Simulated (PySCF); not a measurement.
Isomers of CH3B3. Isolated molecules, 0 K electronic values unless said otherwise. One relaxed conformer stands for each flexible species; it need not be the lowest. Strings in code marks are SMILES.

The four lowest singlet excitations (Tamm–Dancoff). Computed with ωB97X-D3(BJ)/def2-TZVP // PBE0-D3(BJ)/def2-TZVP (PySCF). Excitations are Tamm–Dancoff values on a coarser integration grid. The basis has no diffuse functions, so Rydberg states are missing or too high.

```json
[
 {"state": "S1", "energy (eV)": "3.39", "wavelength (nm)": "366", "oscillator strength": "0.006"},
 {"state": "S2", "energy (eV)": "3.60", "wavelength (nm)": "345", "oscillator strength": "0.017"},
 {"state": "S3", "energy (eV)": "4.98", "wavelength (nm)": "249", "oscillator strength": "0.169"},
 {"state": "S4", "energy (eV)": "5.53", "wavelength (nm)": "224", "oscillator strength": "0.000"}
]
```

### Question
Identify which member gives these states.
A. `B1B2BC12`
B. `BB1B=C1`
C. `BC1=BB1`
D. `CB1B=B1`

### Answer
B, `BB1B=C1`
